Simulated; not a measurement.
Species: BPH$_{6}$, charge -1, doublet. BPH6- (parent SMILES B.P, doublet).
B3LYP-D3(BJ)/def2-TZVP minimum from the program:
```
P
H 1 1.4200
H 1 1.4200 2 95.91
H 1 1.7129 2 85.36 3 84.83
B 1 2.1142 2 98.30 3 -99.31
H 5 1.2189 1 105.26 2 -71.79
H 5 1.2189 6 112.58 1 114.14
H 5 1.2211 6 113.46 7 130.59
```
Charge -1, spin multiplicity 2.

Total energies in aug-cc-pV(D+d)Z, 15 correlated electrons, 6 frozen orbitals. Radicals and triplets start from unrestricted determinants; spin-orbit coupling is neglected. Cores are frozen in correlated methods. No relativity. The UHF reference of H6BP- (parent SMILES B.P, doublet) is spin-contaminated (<S^2> up to 0.04 over the pure value in the sets run). The spin of H6BP- (parent SMILES B.P, doublet) was assumed, and the state is the lowest solution found for it.

```tsv
method	program	energy (Eh)	minus CCSDT(Q) (mEh)
HF	unnamed code	-368.83103	342.24
MP2	unnamed code	-369.10919	64.09
CCSD	unnamed code	-369.16001	13.27
CCSD(T)	unnamed code	-369.17123	2.05
CCSDT(Q)	unnamed code	-369.17328	0.00
```

Rough core times of the program's runs on a shared machine: CCSD(T) 50 s, CCSDT(Q) 50 min.
